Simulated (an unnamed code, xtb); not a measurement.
# Ligand exchange: C2H6 + ICl → C2H5I + HCl

Species: C2H6 (ethane) `CC`, singlet; ICl (iodine monochloride), singlet; C2H5I (iodoethane) `CCI`, singlet; HCl (hydrogen chloride), singlet. The partners trade H for I: C–H and Cl–I bonds give way to C–I and Cl–H.

Shapes, held fixed at every level: PBE0-D4/def2-TZVP. Programs: unnamed code, xtb 6.7.1. The zero-point and thermal change to 298 K, harmonic and unscaled (PBE0-D4/def2-TZVP), is -7.2 kJ/mol.

**What was measured.** Tabulated heats of formation (Active Thermochemical Tables): C2H6 -83.8; ICl +17.4; C2H5I -7.1; HCl -92.2 kJ/mol, which give ΔH(298 K) = -32.8 kJ/mol.

| level | kind | ΔH (kJ/mol) | computed − measured | core time (all species) |
| --- | --- | --- | --- | --- |
| GFN2-xTB | semi-empirical | +23.8 | +56.7 | – |
| HF/def2-TZVPP | Hartree–Fock | -36.2 | -3.4 | – |
| SPW92/def2-TZVPP | LDA | -41.5 | -8.6 | 4.9 s |
| PBE-D4/def2-TZVPP | GGA | -33.1 | -0.3 | 9.4 s |
| B3LYP-D4/def2-TZVPP | global hybrid | -30.8 | +2.1 | 13 s |
| PBE0-D4/def2-TZVPP | global hybrid | -38.0 | -5.1 | 9.8 s |
| MP2/def2-TZVPP | perturbation theory | -60.9 | -28.1 | – |
| CCSD(T)/def2-TZVPP | coupled cluster or CI | -51.8 | -18.9 | 3 min |

Nearest: PBE-D4/def2-TZVPP (-0.3); farthest: GFN2-xTB (+56.7). 5 of 8 levels lie within 10 kJ/mol. The wrong sign comes from GFN2-xTB. For atoms past krypton def2 sets carry core potentials with scalar relativity. Outer-core shells of I are correlated in most correlated rows, in sets that cover them unevenly. Core time is wall time times threads, on shared x86 and Arm servers, and rough.

Run times: 36 timed runs behind this, on 1 to 4 threads of various AMD EPYC, Arm Neoverse and Intel Xeon processors (where recorded). For example: PBE0-D4/def2-TZVP vibrational analysis in the unnamed code (4 runs, 2 to 8 atoms), 1.5 to 51 s each on 2 to 4 threads. The times give a sense of scale. Some hosts were shared, and the unnamed code was a development build.
